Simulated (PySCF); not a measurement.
**[LrH4]-, singlet: molecular constants**

Computed with PBE0/[Lr Stuttgart RSC 1997 with ECP60, H def2-TZVP], scalar-relativistic core potentials, density fitting, no spin–orbit coupling, PySCF.

The structure is a minimum.

```xyz
5
charge -1 multiplicity 1, angstrom
Lr    0.0000    0.0000    0.0000
H     1.1719   -1.1719    1.1719
H     1.1719    1.1719   -1.1719
H    -1.1719   -1.1719   -1.1719
H    -1.1719    1.1719    1.1719
```

```
Point group                                                                   : Td
Bond lengths                                                                  : Lr–H 2.030 Å (×4)
Bond angles                                                                   : H–Lr–H 109.5° (×6)
Lowest empty level                                                            : 2.86 eV
Entropy at 298.15 K and 1 bar                                                 : 250.4 J/(mol K)
Zero-point energy                                                             : 46.3 kJ/mol
Enthalpy at 298.15 K above 0 K                                                : 12.94 kJ/mol
Dipole moment about the centre of mass                                        : 0.00 D
Rotational constants                                                          : 1.522, 1.522, 1.522 cm⁻¹
Rotational symmetry number                                                    : 12
Heat capacity Cp at 298.15 K                                                  : 61.7 J/(mol K)
Principal polarisabilities                                                    : 65.0, 65.0, 65.0 bohr³
Principal quadrupole moments (Buckingham, traceless) about the centre of mass : 0.00, 0.00, 0.00 D Å
Highest occupied level                                                        : -2.06 eV
```

Harmonic modes (masses in u: Lr 262.110, H 1.008):
```json
{"symmetry": "t2", "ω (cm⁻¹)": "481", "IR (km/mol, summed over degenerate members)": "1126"}
{"symmetry": "e", "ω (cm⁻¹)": "541", "IR (km/mol, summed over degenerate members)": "0.0"}
{"symmetry": "t2", "ω (cm⁻¹)": "1275", "IR (km/mol, summed over degenerate members)": "3156"}
{"symmetry": "a1", "ω (cm⁻¹)": "1388", "IR (km/mol, summed over degenerate members)": "0.0"}
```

In Td the vibrations span 2t2 + e + a1. The a1, e modes carry no infrared intensity, as symmetry demands.

Charges (e):
```tsv
atom	Mulliken	Löwdin	polar tensor	Mayer order to Lr1
Lr1	0.30	0.04	1.30	–
H2,3,4,5	-0.32	-0.26	-0.57	0.89
```

Mulliken populations on Lr1 (electrons outside its core potential): s 4.84, p 12.72, d 11.13, f 14.01.

Outer orbital energies (eV). occupied: -8.04, -8.02, -8.02, -8.02, -3.92, -2.06, -2.06, -2.06; empty: 2.86, 2.86, 2.86, 2.86.

Formally Lr is in oxidation state +3, d0. The polar-tensor charge on Lr, 1.30, is far below the formal one.

Stability towards spin polarisation was not tested. Only a few start shapes were tried, so a lower isomer may exist. The lowest empty level of this anion is unbound, so it and the gap depend on the basis. The basis has no diffuse functions, which an anion would want. Spin–orbit coupling, left out here, can matter for elements this heavy.

The final relaxation and frequency run took 36 s on 4 threads of a shared Intel Xeon Platinum 8259CL @ 2.50GHz (Skylake/Cascade Lake) host, with 111 basis functions and 6 gradients; the process peaked at 1.5 GiB. Launch command: `OMP_NUM_THREADS=4 python axn.py task.json out`.
